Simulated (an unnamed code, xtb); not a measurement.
PBE against PBE0 for ClH5OSi2 (SMILES O[Si@@H]([SiH3])Cl), multiplicity 1. Each level is taken at its own relaxed geometries (xtb for GFN2-xTB; the unnamed code for the rest; where no basis is named, def2-TZVP; correlated levels with the program's default frozen cores; DFT functionals carry a dispersion term only where D3 is named).

The structure compared is the lowest at PBE0 among those that both levels reach and that pass the checks made (modes over 15 cm⁻¹, clear bonding, no singlet with degenerate open orbitals and, where defined, T1 under 0.022 for singlets or 0.03 for open shells and <S²> within 0.1 of the pure value). Its geometry at PBE0:

```xyz
9

O      1.6678     0.7571    -0.6134
Si     0.7709    -0.2938     0.2696
Si    -1.4760     0.2658    -0.0483
Cl     1.0797    -2.2341    -0.3764
H      2.6229     0.6696    -0.5925
H      1.2036    -0.2981     1.6914
H     -1.8216     0.1529    -1.4886
H     -2.3171    -0.6737     0.7393
H     -1.7303     1.6544     0.4190
```
Charge 0, spin multiplicity 1.

```json
[
 {"quantity": "O[Si@@H]([SiH3])Cl (C1) above O[Si@@H]([SiH3])Cl (C1) [another conformation, H–O–Si–Si torsions 57° against 180°] (kcal/mol)", "GFN2-xTB": "1.0", "PBE": "___", "PBE0": "0.1", "MP2": "0.3"},
 {"quantity": "mean Cl–Si bond (Å)", "GFN2-xTB": "2.046", "PBE": "___", "PBE0": "2.068", "MP2": "2.068"},
 {"quantity": "mean O–H bond (Å)", "GFN2-xTB": "0.955", "PBE": "___", "PBE0": "0.959", "MP2": "0.964"},
 {"quantity": "mean O–Si bond (Å)", "GFN2-xTB": "1.625", "PBE": "___", "PBE0": "1.640", "MP2": "1.645"},
 {"quantity": "mean Si–H bond (Å)", "GFN2-xTB": "1.466", "PBE": "___", "PBE0": "1.486", "MP2": "1.479"},
 {"quantity": "mean Si–Si bond (Å)", "GFN2-xTB": "2.303", "PBE": "___", "PBE0": "2.337", "MP2": "2.341"},
 {"quantity": "highest mode (cm⁻¹)", "GFN2-xTB": "3622", "PBE": "___", "PBE0": "3904", "MP2": "3855"},
 {"quantity": "harmonic zero-point energy (kcal/mol)", "GFN2-xTB": "29.44", "PBE": "___", "PBE0": "31.11", "MP2": "31.75"}
]
```

Question: Estimate the withheld PBE values from the levels shown.

Answer: 
- O[Si@@H]([SiH3])Cl (C1) above O[Si@@H]([SiH3])Cl (C1) [another conformation, H–O–Si–Si torsions 57° against 180°] (kcal/mol), PBE: -0.1
- mean Cl–Si bond (Å), PBE: 2.085
- mean O–H bond (Å), PBE: 0.971
- mean O–Si bond (Å), PBE: 1.659
- mean Si–H bond (Å), PBE: 1.496
- mean Si–Si bond (Å), PBE: 2.347
- highest mode (cm⁻¹), PBE: 3741
- harmonic zero-point energy (kcal/mol), PBE: 30.06

PBE − PBE0: O[Si@@H]([SiH3])Cl (C1) above O[Si@@H]([SiH3])Cl (C1) [another conformation, H–O–Si–Si torsions 57° against 180°] (kcal/mol) -0.2; mean Cl–Si bond (Å) +0.017; mean O–H bond (Å) +0.012; mean O–Si bond (Å) +0.019; mean Si–H bond (Å) +0.009; mean Si–Si bond (Å) +0.009; highest mode (cm⁻¹) -163; harmonic zero-point energy (kcal/mol) -1.06.

Energy differences are electronic, without zero-point terms. The ab initio and DFT runs are restricted. MP2 started from a stationary point reached with PBE0/def2-TZVP. Only some starts were tried; other isomers or loose complexes may lie lower. Modes are matched by rank, not by symmetry. 

PBE0 is itself an approximate functional, so these are differences between two approximations. Differences are taken before rounding.
Bonds are judged by distance (1.2 times the sum of covalent radii, 1.32 for bridging hydrogen, 1.5 where pieces are held stiffly; atoms across a flat four-ring of two O, N, S or halogen bridges, and doubly bridged s-block atoms, are not joined).
